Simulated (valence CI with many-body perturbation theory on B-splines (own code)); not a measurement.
**Forbidden lines of Ra47+**

Method: valence CI with perturbative core correlation (CI+MBPT): five valence electrons over a frozen Dirac-Fock core [Kr], radial functions for each j: 7 s, 7 p, 8 d, 6 f, 4 g, 1 h, with the one-electron correlation potential Σ1, the two-electron term Σ2, the three-electron term Σ3, Breit, model QED; selected CI, second order for the rest, scaled by the run's own slope (own B-spline code, finite nucleus).

No measured spectrum was set against this ion. As an estimate, large intervals hold to a few tenths of a per cent, small ones and those within an open d or f shell to about a per cent. Excitations out of the core, of the other parity, are not computed and may begin above about 170 eV (a cautious bound); beyond it only levels of the ground parity were kept, without lifetimes.

Lines 51 to 100 of 120 in falling wavelength, among levels below 1374800 cm⁻¹, chosen from the decays that carry over 1 % of a level's rate. Wavelengths and rates use the calculated energies. Electric multipoles are in the length gauge, E1 and E2 with the static RPA response of the core. S is in atomic units (e²a₀⁴ for E2 and M2, e²a₀⁶ for E3), for M1 in squared Bohr magnetons. Weak lines are less certain than strong ones. Lines between different terms over intervals too small for the method are left out, as are lines whose strength nearly cancels. The highest levels of a list are the least certain.

Levels are named by their leading jj configuration (3d3/2^4 stands for four electrons in 3d with j = 3/2), which in mixed levels can hold well under half, so a name can repeat and another be missing. Letters in brackets count levels of one name in rising energy.

```
λ vac (Å)                        Upper                        Lower  Type   A (s⁻¹)  S (a.u.)
    278.0    (4d3/2 4d5/2^4) J=7/2 [a]  (4d3/2^2 4d5/2^3) J=5/2 [b]    M1  3.11e+05  1.98e+00
    277.3    (4d3/2 4d5/2^4) J=5/2 [a]  (4d3/2^2 4d5/2^3) J=7/2 [a]    M1  4.54e+05  2.16e+00
    276.7        (4d3/2 4d5/2^4) J=9/2  (4d3/2^2 4d5/2^3) J=7/2 [b]    M1  1.85e+05  1.45e+00
    276.4  (4d3/2^2 4d5/2^3) J=3/2 [b]      (4d3/2^3 4d5/2^2) J=1/2    M1  6.56e+04  2.05e-01
    275.9     (4d3/2^2 4d5/2^3) J=13/2     (4d3/2^3 4d5/2^2) J=11/2    M1  1.44e+05  1.57e+00
    275.7  (4d3/2^2 4d5/2^3) J=1/2 [a]  (4d3/2^3 4d5/2^2) J=3/2 [a]    M1  9.00e+05  1.40e+00
    274.7  (4d3/2^3 4d5/2^2) J=3/2 [a]        (4d3/2^4 4d5/2) J=5/2    M1  9.48e+05  2.91e+00
    270.7        (4d3/2 4d5/2^4) J=9/2  (4d3/2^2 4d5/2^3) J=9/2 [b]    M1  5.74e+05  4.23e+00
    270.5    (4d3/2 4d5/2^4) J=3/2 [a]  (4d3/2^2 4d5/2^3) J=5/2 [b]    M1  2.72e+05  7.99e-01
    269.9  (4d3/2^2 4d5/2^3) J=7/2 [b]  (4d3/2^3 4d5/2^2) J=5/2 [b]    M1  1.94e+04  1.13e-01
    269.4  (4d3/2^2 4d5/2^3) J=3/2 [a]  (4d3/2^3 4d5/2^2) J=3/2 [a]    M1  8.65e+05  2.51e+00
    268.8    (4d3/2 4d5/2^4) J=5/2 [b]  (4d3/2^2 4d5/2^3) J=3/2 [b]    M1  3.26e+05  1.41e+00
    268.1    (4d3/2 4d5/2^4) J=5/2 [b]  (4d3/2^2 4d5/2^3) J=5/2 [c]    M1  6.79e+04  2.91e-01
    268.1    (4d3/2 4d5/2^4) J=3/2 [a]  (4d3/2^2 4d5/2^3) J=3/2 [a]    M1  9.71e+05  2.77e+00
    267.1  (4d3/2^2 4d5/2^3) J=5/2 [b]  (4d3/2^3 4d5/2^2) J=3/2 [a]    M1  1.44e+05  6.12e-01
    265.9  (4d3/2^2 4d5/2^3) J=5/2 [c]  (4d3/2^3 4d5/2^2) J=5/2 [b]    M1  3.33e+04  1.39e-01
    265.4  (4d3/2^2 4d5/2^3) J=9/2 [b]      (4d3/2^3 4d5/2^2) J=9/2    M1  6.59e+05  4.57e+00
    265.3  (4d3/2^2 4d5/2^3) J=3/2 [b]  (4d3/2^3 4d5/2^2) J=5/2 [b]    M1  2.63e+05  7.28e-01
    264.2    (4d3/2 4d5/2^4) J=5/2 [b]  (4d3/2^2 4d5/2^3) J=7/2 [b]    M1  2.38e+04  9.77e-02
    263.9       (4d3/2 4d5/2^4) J=11/2     (4d3/2^2 4d5/2^3) J=13/2    M1  2.11e+05  1.72e+00
    262.5  (4d3/2^2 4d5/2^3) J=5/2 [b]  (4d3/2^3 4d5/2^2) J=7/2 [a]    M1  3.39e+05  1.37e+00
    262.1    (4d3/2 4d5/2^4) J=3/2 [a]  (4d3/2^2 4d5/2^3) J=1/2 [a]    M1  6.89e+05  1.84e+00
    259.9  (4d3/2^2 4d5/2^3) J=7/2 [b]      (4d3/2^3 4d5/2^2) J=9/2    M1  1.98e+05  1.03e+00
    258.9      (4d3/2^3 4d5/2^2) J=9/2        (4d3/2^4 4d5/2) J=5/2    E2  3.31e+02  3.44e-03
    258.9  (4d3/2^2 4d5/2^3) J=1/2 [b]      (4d3/2^3 4d5/2^2) J=1/2    M1  4.22e+05  5.43e-01
    258.7    (4d3/2 4d5/2^4) J=7/2 [a]  (4d3/2^2 4d5/2^3) J=9/2 [a]    M1  6.34e+05  3.26e+00
    257.3  (4d3/2^2 4d5/2^3) J=7/2 [c]  (4d3/2^3 4d5/2^2) J=7/2 [b]    M1  2.50e+05  1.26e+00
    257.2  (4d3/2^2 4d5/2^3) J=7/2 [a]  (4d3/2^3 4d5/2^2) J=5/2 [a]    M1  2.67e+05  1.35e+00
    252.7  (4d3/2^2 4d5/2^3) J=9/2 [b]     (4d3/2^3 4d5/2^2) J=11/2    M1  2.17e+05  1.30e+00
    252.1    (4d3/2 4d5/2^4) J=5/2 [a]  (4d3/2^2 4d5/2^3) J=5/2 [a]    M1  2.12e+06  7.57e+00
    251.8       (4d3/2 4d5/2^4) J=11/2  (4d3/2^2 4d5/2^3) J=9/2 [a]    M1  2.71e+05  1.92e+00
    251.0    (4d3/2 4d5/2^4) J=7/2 [a]  (4d3/2^2 4d5/2^3) J=7/2 [a]    M1  5.40e+05  2.54e+00
    249.7  (4d3/2^3 4d5/2^2) J=5/2 [b]        (4d3/2^4 4d5/2) J=5/2    M1  1.16e+04  4.00e-02
    249.7  (4d3/2^3 4d5/2^2) J=5/2 [b]        (4d3/2^4 4d5/2) J=5/2    E2  1.54e+03  7.99e-03
    248.2       (4d3/2 4d5/2^4) J=11/2     (4d3/2^2 4d5/2^3) J=11/2    M1  8.67e+05  5.90e+00
    246.9  (4d3/2^2 4d5/2^3) J=7/2 [c]  (4d3/2^3 4d5/2^2) J=5/2 [b]    M1  1.13e+05  5.03e-01
    246.6  (4d3/2^2 4d5/2^3) J=9/2 [b]  (4d3/2^3 4d5/2^2) J=7/2 [a]    M1  1.77e+05  9.83e-01
    246.5  (4d3/2^2 4d5/2^3) J=3/2 [c]  (4d3/2^3 4d5/2^2) J=3/2 [b]    M1  1.62e+05  3.60e-01
    243.3    (4d3/2 4d5/2^4) J=5/2 [b]  (4d3/2^2 4d5/2^3) J=5/2 [b]    M1  4.39e+05  1.41e+00
    242.4  (4d3/2^2 4d5/2^3) J=5/2 [c]  (4d3/2^3 4d5/2^2) J=3/2 [a]    M1  1.88e+05  5.96e-01
    241.8  (4d3/2^2 4d5/2^3) J=7/2 [b]  (4d3/2^3 4d5/2^2) J=7/2 [a]    M1  1.42e+04  5.94e-02
    241.8  (4d3/2^2 4d5/2^3) J=3/2 [b]  (4d3/2^3 4d5/2^2) J=3/2 [a]    M1  1.24e+05  2.60e-01
    241.3    (4d3/2 4d5/2^4) J=5/2 [b]  (4d3/2^2 4d5/2^3) J=3/2 [a]    M1  1.45e+05  4.52e-01
    240.6      (4d3/2^3 4d5/2^2) J=1/2        (4d3/2^4 4d5/2) J=5/2    E2  1.08e+03  1.55e-03
    239.8  (4d3/2^3 4d5/2^2) J=7/2 [b]        (4d3/2^4 4d5/2) J=5/2    M1  2.04e+04  8.34e-02
    238.6  (4d3/2^2 4d5/2^3) J=5/2 [c]  (4d3/2^3 4d5/2^2) J=7/2 [a]    M1  3.98e+05  1.20e+00
    238.5  (4d3/2^2 4d5/2^3) J=7/2 [c]      (4d3/2^3 4d5/2^2) J=9/2    M1  2.47e+05  9.93e-01
    237.6        (4d3/2 4d5/2^4) J=9/2  (4d3/2^2 4d5/2^3) J=9/2 [a]    M1  1.92e+04  9.56e-02
    236.9  (4d3/2^2 4d5/2^3) J=9/2 [c]  (4d3/2^3 4d5/2^2) J=7/2 [b]    M1  2.64e+05  1.30e+00
    235.8  (4d3/2^2 4d5/2^3) J=3/2 [a]  (4d3/2^3 4d5/2^2) J=5/2 [a]    M1  4.92e+05  9.56e-01
```

The calculation behind this took 7.8 min on one thread of Intel Xeon at 2.3 GHz. The host was shared with other jobs.
